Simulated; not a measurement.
Species: the germanium ion Ge25+. Configuration: [He] 2s2 2p1 3d2 (not the ground configuration). All-electron calculation, Dirac Kohn-Sham, PBE, spin-unpolarised, spherical densities, finite nucleus; open shells fill j = l - 1/2 first; Fermi nuclear charge, rms radius 4.0742 fm. Program: a radial shooting solver on a logarithmic mesh with Libxc functionals.

Normalised radial functions P(r) = r R(r) (large component), r in bohr:

```
   r/bohr * 1s1/2, o 3d3/2 (the largest magnitude, 4.12, reaches the edge; | marks zero, & curves that meet)
 0.001759 o        *
 0.001952 o        *
 0.002183 o         *
 0.002422 o          *
 0.002709 o            *
  0.00303 o             *
 0.003362 o              *
 0.003761 o                *
 0.004173 o                 *
 0.004668 o                   *
 0.005221 o                     *
 0.005793 o                       *
 0.006479 o                         *
  0.00719 o                           *
 0.008042 o                              *
 0.008995 o                                *
 0.009981 o                                   *
  0.01116 o                                     *
  0.01239 o                                        *
  0.01385 o                                          *
   0.0155 o                                             *
   0.0172 o                                               *
  0.01923 o                                                 *
  0.02134 o                                                   *
  0.02387 o                                                     *
   0.0267 o                                                      *
  0.02963 o                                                      *
  0.03314 o                                                      *
  0.03677 |o                                                    *
  0.04113 |o                                                   *
    0.046 |o                                                *
  0.05104 |o                                             *
  0.05709 | o                                         *
  0.06386 | o                                    *
  0.07085 |  o                               *
  0.07925 |  o                          *
  0.08794 |   o                    *
  0.09836 |    o              *
     0.11 |      o        *
   0.1221 |       o   *
   0.1365 |        *o
   0.1515 |     *     o
   0.1695 |   *         o
   0.1895 | *             o
   0.2103 |*                o
   0.2352 |*                  o
    0.261 *                    o
    0.292 *                     o
   0.3266 *                      o
   0.3624 *                     o
   0.4053 *                    o
   0.4497 *                  o
    0.503 *                o
   0.5626 *            o
   0.6243 *          o
   0.6983 *       o
   0.7748 *    o
   0.8667 *  o
   0.9694 * o
    1.076 *o
    1.203 &
    1.335 &
    1.493 &
```

1s1/2: eigenvalue -12665.2 eV, 0 radial nodes, <r> = 0.0468 bohr, 90 % of the charge inside 0.0835 bohr. 3d3/2: eigenvalue -1039.2 eV, 0 radial nodes, <r> = 0.382 bohr, 90 % of the charge inside 0.580 bohr.

The calculation behind this took 0.06 s (wall time) on one thread (processor not recorded).
